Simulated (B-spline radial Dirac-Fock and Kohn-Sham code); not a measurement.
**Photoemission from Pa at Cr Kα (5414.7 eV), detector at θ = 45°, φ = 0°**

System: atomic protactinium, configuration [Rn] 5f2 6d1 7s2. These are calculated numbers from a radial finite-basis atomic code; the model is Dirac-Hartree-Slater photoionisation with a Latter tail; cross sections with all multipoles, angular parameters from the dipole term and its interference with E2. Thresholds are tabulated edges, those marked * orbital energies of the model. For linearly polarised light dσ/dΩ = σ/(4π) [1 + β P₂(cos θ) + (δ + γ cos²θ) sin θ cos φ], with θ from the polarisation vector and φ the angle between the beam and the projection of the electron momentum on the plane normal to the polarisation. The dipole factor is 1 + βP₂ and the non-dipole term is the rest of the bracket. Open shells are filled statistically over j.

The run's input, task.json:

```json
{"items": [{
  "Z": 91,
  "q": 0,
  "cfg": [[1, 0, 2], [2, 0, 2], [2, 1, 6], [3, 0, 2], [3, 1, 6], [3, 2, 10], [4, 0, 2], [4, 1, 6], [4, 2, 10], [4, 3, 14], [5, 0, 2], [5, 1, 6], [5, 2, 10], [5, 3, 2], [6, 0, 2], [6, 1, 6], [6, 2, 1], [7, 0, 2]],
  "A": 231,
  "rrms": 5.6995,
  "do": "xps",
  "hv": [55.8, 150, 192.0, 210.0, 257.0, 261.0, 296.0, 330.0, 341.0, 400, 417.0, 600, 702.0, 773.0, 1030.0, 1310.0, 1370.0, 1380.0, 1960.0, 2000, 2020.0, 2790.0, 4590.0, 5414.7, 6000, 6220.0, 8550.0, 8660.0, 9251.7, 15000],
  "edges": {"K": 112601.0, "L1": 21105.0, "L2": 20314.0, "L3": 16733.0, "M1": 5367.0, "M2": 5001.0, "M3": 4174.0, "M4": 3611.0, "M5": 3442.0, "N1": 1387.0, "N2": 1224.0, "N3": 1007.0, "N4": 743.0, "N5": 708.0, "N6": 371.0, "N7": 360.0, "O1": 310.0, "O2": 232.0, "O3": 187.0, "O4": 94.0, "O5": 94.0}
}]}
```

Run with: `python xray2_run.py task.json out`

```tsv
subshell	threshold (eV)	σ (kb)	β	γ	δ	dipole factor	non-dipole term	dσ/dΩ (kb/sr)
3s	5367.0	12.8	1.73	2.05	0.008	1.432	+0.732	2.20
3p1/2	5001.0	18.9	0.98	0.66	0.191	1.245	+0.370	2.43
3p3/2	4174.0	48.2	1.29	0.20	0.035	1.323	+0.096	5.44
3d3/2	3611.0	64.5	1.07	-0.18	0.051	1.267	-0.028	6.37
3d5/2	3442.0	86.4	1.16	-0.07	0.049	1.289	+0.010	8.94
4s	1387.0	4.60	1.81	0.35	-0.004	1.452	+0.120	0.575
4p1/2	1224.0	5.98	1.68	0.03	-0.010	1.420	+0.002	0.676
4p3/2	1007.0	12.8	1.70	-0.06	0.008	1.424	-0.014	1.44
4d3/2	743.0	11.8	1.41	0.32	0.063	1.352	+0.158	1.42
4d5/2	708.0	15.8	1.35	0.41	0.060	1.337	+0.187	1.92
4f5/2	371.0	4.05	1.00	0.99	0.217	1.250	+0.502	0.565
4f7/2	360.0	4.96	0.96	1.01	0.220	1.241	+0.513	0.693
5s	310.0	1.25	1.82	0.20	-0.005	1.455	+0.066	0.151
5p1/2	232.0	1.48	1.72	0.00	-0.011	1.430	-0.008	0.167
5p3/2	187.0	3.01	1.74	-0.04	0.009	1.435	-0.008	0.341
5d3/2	94.00	2.19	1.44	0.40	0.061	1.361	+0.184	0.269
5d5/2	94.00	2.89	1.36	0.48	0.058	1.340	+0.211	0.357
5f5/2	6.96*	0.0503	1.00	1.00	0.210	1.249	+0.504	0.00701
5f7/2	6.10*	0.0600	0.96	1.03	0.214	1.240	+0.515	0.00838
6s	49.46*	0.260	1.82	0.16	-0.005	1.456	+0.055	0.0312
6p1/2	32.05*	0.262	1.73	0.00	-0.011	1.432	-0.009	0.0297
6p3/2	23.24*	0.491	1.75	-0.04	0.009	1.437	-0.006	0.0559
6d3/2	4.28*	0.0162	1.45	0.41	0.060	1.362	+0.188	0.00199
6d5/2	3.73*	0.0194	1.36	0.49	0.058	1.340	+0.215	0.00240
7s	5.43*	0.0271	1.82	0.16	-0.005	1.456	+0.053	0.00326
```
